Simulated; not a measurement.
One group Y is varied and pulled off as a radical: Y-Sn(N(CH3)2)3. Gas-phase values, no solvent. Each species was relaxed from one start; no search for lower structures was made at this level. In the def2 sets, heavy atoms carry core potentials. Strings in code marks are SMILES.

Method: CAM-B3LYP-D3(BJ)/def2-SVP // PBE0-D3(BJ)/def2-SVP.

```
species                                                       HOMO (eV)  LUMO (eV)
------------------------------------------------------------  ---------  ---------
group removed as a radical (`[Sn]([N](C)C)([N](C)C)[N](C)C`)          –          –
Y = n-butyl                                                       -6.92       1.59
Y = tert-butyl (`C[N](C)[Sn]([N](C)C)([N](C)C)[C](C)(C)C`)            ?       1.50
Y = trifluoromethyl                                               -7.22       1.05
```

Problem. Fill in the missing entries.

Solution. 
- Y = tert-butyl (`C[N](C)[Sn]([N](C)C)([N](C)C)[C](C)(C)C`), HOMO (eV): -6.88
